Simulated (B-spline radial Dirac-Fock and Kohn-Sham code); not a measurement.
Ionisation of each subshell: Hs¹⁰⁶⁺

System: Hs¹⁰⁶⁺, configuration 1s2 (predicted ground configuration); nuclear rms radius 5.9666 fm (A = 269).

Input of the calculation (task.json; shells as n, l, electrons):

```json
{"items": [{
  "Z": 108,
  "q": 106,
  "cfg": [[1, 0, 2]],
  "A": 269,
  "rrms": 5.9666,
  "do": ["binding"]
}]}
```

Run with: `python xray_run.py task.json out`

Method: Dirac-Fock energy differences between relaxed states, corrected for Breit and QED terms. Computed with a radial finite-basis atomic code. The model has no electron correlation. Energies are counted from the vacuum level.

All terms are in eV, carry their sign (relaxation lowers the binding energy) and add up to the binding energy; ⟨r⟩ is the mean radius of the orbital in the initial state.

| subshell | −ε (Koopmans) | relaxation | Gaunt | retardation | QED | binding energy | ⟨r⟩ (bohr) |
| --- | --- | --- | --- | --- | --- | --- | --- |
| K | 192845.5 | -3.32 | -582.63 | 0.00 | -472.28 | 191787.3 | 0.010 |

For the deepest level, K (1s), the Breit terms make up -0.304 % of the binding energy, QED -0.246 % and orbital relaxation -0.002 %.

Going to the tabulated ground configuration of the next ion removes an electron from K (1s), computed at 191787.3 eV. NIST lists 191784 ± 12 eV as the ionisation energy of this species (theoretical), -3.27 eV from the computed value, within the stated uncertainty.
